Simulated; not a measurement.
A set of 12 reactions (isomerisation), with CCSD(T)/CBS values in kJ/mol:

```json
{"reaction": "`CN[SiH](N)S` → `NC(S)N[SiH3]`", "ΔE": "227.7"}
{"reaction": "`CC/C=C/C(C)(C)C` → `C[C@H]1CC[C@H](C)CC1`", "ΔE": "-83.4"}
{"reaction": "`CC[SiH](C)F` → `C[Si](C)(C)F`", "ΔE": "-62.1"}
{"reaction": "`FC(F)C(F)(C(F)F)C(F)F` → `FC(F)C(F)C(F)(F)C(F)F`", "ΔE": "-13.2"}
{"reaction": "`C[S][Ga]([CH3])[F]` → `[CH3][Ga]([SH])[CH2]F`", "ΔE": "154.4"}
{"reaction": "`CN(C)[Si]Br` → `N=C[SiH2]CBr`", "ΔE": "169.6"}
{"reaction": "`O[SiH2]OC[SiH3]` → `OC[SiH2][SiH2]O`", "ΔE": "117.0"}
{"reaction": "`BC[SiH2]CC` → `B[Si](C)(C)C`", "ΔE": "-1.4"}
{"reaction": "`CC/C=C/C(C)(C)C` → `CC/C=C\\C(C)(C)C`", "ΔE": "16.0"}
{"reaction": "`FC(F)C(F)(C(F)F)C(F)F` → `FCC(F)(C(F)F)C(F)(F)F`", "ΔE": "-32.9"}
{"reaction": "`FC(F)C(F)(C(F)F)C(F)F` → `FCC(F)(F)C(F)(F)C(F)F`", "ΔE": "-6.9"}
{"reaction": "`C[S][Ga]([CH3])[F]` → `C[CH2][Ga]([F])[SH]`", "ΔE": "-9.1"}
```

Calculated with an electronic-structure code (gas phase, PBE0-D4/def2-TZVP geometries, no zero-point term in ΔE). CCSD(T)/CBS is the MP2 limit (def2-TZVPP, def2-QZVPP) plus CCSD(T) − MP2 in def2-TZVPP, frozen cores. Double bonds are as drawn, so ΔE can hold a change between cis and trans. DFT in def2-TZVPP. For Br, Ga outer-core shells are correlated without core-valence functions, which leaves a few kJ/mol of doubt a bond. Scalar relativity is left out up to krypton. Each species was taken in one conformer, which may not be the lowest.

Task: Give the mean, mean absolute and largest difference (level minus CCSD(T)/CBS, kJ/mol) for: PBE-D4, r2SCAN-D4, PBE0-D4, ωB97X-V, ωB97M-V, PBE, r2SCAN, MP2/def2-TZVPP, SCS-MP2/def2-TZVPP, CCSD/def2-TZVPP, HF/def2-QZVPP, SCS-MP2/def2-QZVPP, HF/CBS(def2), CCSD/CBS(def2). (Estimate.)

Result: the program gave:
```csv
level,mean,mean absolute,largest
PBE-D4,-2.5,5.1,-23.0
r2SCAN-D4,-0.6,2.0,-4.9
PBE0-D4,-2.3,4.5,-16.4
ωB97X-V,-2.2,2.9,-12.4
ωB97M-V,0.3,2.6,8.2
PBE,-2.2,5.9,-23.7
r2SCAN,-0.5,2.0,-4.9
MP2/def2-TZVPP,2.1,3.4,8.8
SCS-MP2/def2-TZVPP,1.8,3.5,10.7
CCSD/def2-TZVPP,-0.3,1.9,-4.2
HF/def2-QZVPP,2.9,7.0,21.4
SCS-MP2/def2-QZVPP,2.2,3.0,10.3
HF/CBS(def2),2.9,7.1,21.6
CCSD/CBS(def2),0.0,1.1,3.4
```

The largest T1 diagnostic in the set is 0.013, for `C[S][Ga]([CH3])[F]` (customary mark 0.02).

CCSD(T)/CBS is a level of theory with its own doubt, and the functionals carry their triple-zeta basis error, so these figures describe this set and don't rank the functionals.

Wall-clock times of runs on species here (11 to 24 atoms): PBE-D4/def2-TZVPP single point (20 runs), 1.1 to 9.5 s each on 4 threads, plus one NVIDIA H100 GPU for 7 of the runs; B97M-V/def2-TZVPP single point (15 runs), 2.6 to 15 s each on 4 threads, plus one NVIDIA H100 GPU for 7 of the runs; MP2/def2-QZVPP single point (20 runs), 4.1 to 49 s each on 4 threads, plus one NVIDIA H100 GPU for 7 of the runs; CCSD(T)/def2-TZVPP single point (20 runs), 33 s to 22 min each on 4 threads, plus one NVIDIA H100 GPU for 7 of the runs. They ran on various AMD EPYC and Arm Neoverse processors (where recorded). Some hosts and some GPUs were shared, and the program was a development build.
